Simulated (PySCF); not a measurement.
Lowest empty level (eV) of eight silicon and germanium compounds: PBE beside M06-2X, computed with PySCF for isolated molecules in the bases named; differences from unrounded values. The eight are the first of their class met in an unordered collection, after screening for sound electronic states; none was chosen by its value. Each molecule has one DFT geometry for both levels.

```tsv
molecule	basis	M06-2X	PBE	difference
CH6GeO2Si, SMILES [CH3][GeH]1[O][SiH2][O]1	def2-TZVP	0.41	-1.33	-1.75
oxadisiletane (CH6OSi2), SMILES C1O[SiH2][SiH2]1	def2-TZVP	0.36	-1.32	-1.68
N,N-disilylpropan-2-amine (C3H13NSi2), SMILES C(N([SiH3])[SiH3])(C)C	def2-TZVP	0.97	-0.65	-1.62
C3H10OSi2, SMILES C[Si@H]1CO[C@H]1[SiH3]	def2-TZVP	0.93	-0.60	-1.53
CH₆ClFOSi₂, SMILES O[C@H]([SiH3])[Si@@H](F)Cl	def2-TZVP	0.59	-1.11	-1.70
C2H4ClFSi, SMILES Cl[Si@@H](F)C=C	def2-TZVP	-0.19	-2.09	-1.90
2-chlorosilylethanol (C2H7ClOSi), SMILES OCC[SiH2]Cl	def2-TZVP	0.94	-0.65	-1.59
F₂H₄SSi₂, SMILES F[SiH](F)S[SiH3]	def2-TZVP	0.33	-1.37	-1.70
```

PBE lies below M06-2X in 8 and above it in 0 of the eight; the mean signed difference is -1.68 and the largest -1.90 eV.
